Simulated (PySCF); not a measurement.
H₃Cl₃OSiTi (SMILES [SiH3][O][Ti]([Cl])([Cl])[Cl]), singlet, at a GFN2-xTB geometry (such geometries of metal compounds can be far from the true shape); M06L/STO-3G (PySCF).

Starting point, a job that works:

Here is a job for PySCF.
```python
from pyscf import gto, scf, dft

mol = gto.Mole()
mol.atom = '''
    Ti   -0.190886    0.171345    0.167055
    Cl    0.102734    2.251626   -0.157005
    Cl    0.050074   -0.157095    2.253406
    Cl   -2.230463   -0.229565   -0.278133
    O     0.860455   -0.772371   -0.753031
    Si    1.874933   -1.682997   -1.640855
    H     3.062994   -1.903262   -0.803899
    H     2.171792   -0.901433   -2.849795
    H     1.152149   -2.928412   -1.935859
'''
mol.basis = 'sto-3g'
mol.charge = 0
mol.spin = 0
mol.verbose = 4
mol.build()

mf = dft.RKS(mol)
mf.xc = 'm06l'
mf.kernel()
mf.analyze()
```

It converges to -2568.87112 Eh.

Edit:
```diff
 mol.atom = '''
-    Ti   -0.190886    0.171345    0.167055
-    Cl    0.102734    2.251626   -0.157005
-    Cl    0.050074   -0.157095    2.253406
-    Cl   -2.230463   -0.229565   -0.278133
-    O     0.860455   -0.772371   -0.753031
-    Si    1.874933   -1.682997   -1.640855
-    H     3.062994   -1.903262   -0.803899
-    H     2.171792   -0.901433   -2.849795
-    H     1.152149   -2.928412   -1.935859
+Ti   -0.19088645    0.17134548    0.16705506
+Cl    0.10273445    2.25162600   -0.15700496
+Cl    0.10273445    2.25162600   -0.15700496
+Cl    0.05007405   -0.15709515    2.25340592
+Cl   -2.23046333   -0.22956473   -0.27813287
+O     0.86045512   -0.77237066   -0.75303081
+Si    1.87493275   -1.68299660   -1.64085503
+H     3.06299385   -1.90326208   -0.80389858
+H     2.17179187   -0.90143291   -2.84979466
+H     1.15214896   -2.92841165   -1.93585867
 '''
```

Q: What happens when this is run?

A: The line of atom 2 was pasted twice. The program stops before any SCF cycle: `RuntimeError: Electron number 115 and spin 0 are not consistent`.

Edit:
```diff
 mol.spin = 0
+mol.unit = 'Bohr'
 mol.build()
```

Q: What happens when this is run?

A: unit='Bohr' was typed over coordinates in ångström. The run ends without an error, but with the wrong result: -2553.88626 Eh against -2568.87112 Eh for the correct input (14.98 Eh). Signs: nuclear repulsion 1419.58 Eh in place of 751.21 Eh.

Edit:
```diff
 '''
-mol.basis = 'sto-3g'
+mol.basis = 'sot-3g'
 mol.charge = 0
```

Q: Predict the outcome of the edited job.

A: The basis name is misspelt as sot-3g. The program stops before any SCF cycle: `pyscf.lib.exceptions.BasisNotFoundError: sot-3g`.

Edit:
```diff
 mf.xc = 'm06l'
-mf.kernel()
-mf.analyze()
+mf.kernel
+print('E =', mf.e_tot)
```

Q: Predict the outcome of the edited job.

A: mf.kernel was named but not called. No SCF is run; the script ends without an error and prints an energy of 0.
